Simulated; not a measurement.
Program: an electronic-structure code. Geometries: PBE0-D4/def2-TZVP. ΔE: electronic, gas phase. CBS: MP2 limit from def2 TZ/QZ plus the TZ coupled-cluster correction, frozen cores. DFT in def2-TZVPP. B3LYP here is the variant with VWN-RPA as its local correlation; programs differ in this. def2 core potentials past Kr. For Te outer-core shells are correlated without core-valence functions, which leaves a few kJ/mol of doubt a bond. One conformer a species, not always the lowest.

`C#C[SiH2][Te]C` + `[SiH3][CH2][AlH][SiH3]` → `C[Te][AlH][SiH3]` + `C#C[SiH2]C[SiH3]`  (redistribution)

```json
{"level": "PBE-D4", "ΔE (kJ/mol)": "-64.2", "difference from CCSD(T)/CBS": "2.7"}
{"level": "r2SCAN-D4", "ΔE (kJ/mol)": "-66.6", "difference from CCSD(T)/CBS": "0.3"}
{"level": "PBE0-D4", "ΔE (kJ/mol)": "-66.0", "difference from CCSD(T)/CBS": "0.9"}
{"level": "B3LYP-D4", "ΔE (kJ/mol)": "-64.5", "difference from CCSD(T)/CBS": "2.4"}
{"level": "ωB97X-V", "ΔE (kJ/mol)": "-64.2", "difference from CCSD(T)/CBS": "2.7"}
{"level": "ωB97M-V", "ΔE (kJ/mol)": "-64.4", "difference from CCSD(T)/CBS": "2.5"}
{"level": "B2PLYP", "ΔE (kJ/mol)": "-66.5", "difference from CCSD(T)/CBS": "0.4"}
{"level": "PBE", "ΔE (kJ/mol)": "-64.6", "difference from CCSD(T)/CBS": "2.3"}
{"level": "r2SCAN", "ΔE (kJ/mol)": "-66.7", "difference from CCSD(T)/CBS": "0.2"}
{"level": "PBE0", "ΔE (kJ/mol)": "-66.4", "difference from CCSD(T)/CBS": "0.5"}
{"level": "B3LYP", "ΔE (kJ/mol)": "-65.1", "difference from CCSD(T)/CBS": "1.8"}
{"level": "HF/def2-TZVPP", "ΔE (kJ/mol)": "-71.7", "difference from CCSD(T)/CBS": "-4.8"}
{"level": "MP2/def2-TZVPP", "ΔE (kJ/mol)": "-66.8", "difference from CCSD(T)/CBS": "0.1"}
{"level": "SCS-MP2/def2-TZVPP", "ΔE (kJ/mol)": "-66.6", "difference from CCSD(T)/CBS": "0.3"}
{"level": "CCSD/def2-TZVPP", "ΔE (kJ/mol)": "-68.4", "difference from CCSD(T)/CBS": "-1.5"}
{"level": "CCSD(T)/def2-TZVPP", "ΔE (kJ/mol)": "-68.7", "difference from CCSD(T)/CBS": "-1.8"}
{"level": "HF/def2-QZVPP", "ΔE (kJ/mol)": "-70.7", "difference from CCSD(T)/CBS": "-3.8"}
{"level": "MP2/def2-QZVPP", "ΔE (kJ/mol)": "-65.4", "difference from CCSD(T)/CBS": "1.5"}
{"level": "SCS-MP2/def2-QZVPP", "ΔE (kJ/mol)": "-65.4", "difference from CCSD(T)/CBS": "1.5"}
{"level": "HF/CBS(def2)", "ΔE (kJ/mol)": "-70.6", "difference from CCSD(T)/CBS": "-3.7"}
{"level": "MP2/CBS(def2)", "ΔE (kJ/mol)": "-64.9", "difference from CCSD(T)/CBS": "2.0"}
{"level": "CCSD/CBS(def2)", "ΔE (kJ/mol)": "-66.6", "difference from CCSD(T)/CBS": "0.3"}
{"level": "CCSD(T)/CBS", "ΔE (kJ/mol)": "-66.9", "difference from CCSD(T)/CBS": "0"}
```

Largest T1 diagnostic among the species: 0.012.

CCSD(T)/CBS has its own doubt, a few kJ/mol and more with outer-core shells, so smaller differences from it don't rank the levels.

Wall-clock times of runs on species here (11 to 13 atoms): PBE-D4/def2-TZVPP single point (4 runs), 2.5 to 4.8 s each; r2SCAN-D4/def2-TZVPP single point (4 runs), 4.9 to 9.5 s each; B3LYP-D4/def2-TZVPP single point (4 runs), 4.9 to 9.5 s each; wB97M-V/def2-TZVPP single point (4 runs), 12 to 23 s each; MP2/def2-QZVPP single point (4 runs), 19 to 42 s each; CCSD(T)/def2-TZVPP single point (4 runs), 3.1 to 6.1 min each. They ran on 4 threads of various Arm Neoverse processors. The hosts were shared with other jobs. The program was a development build.
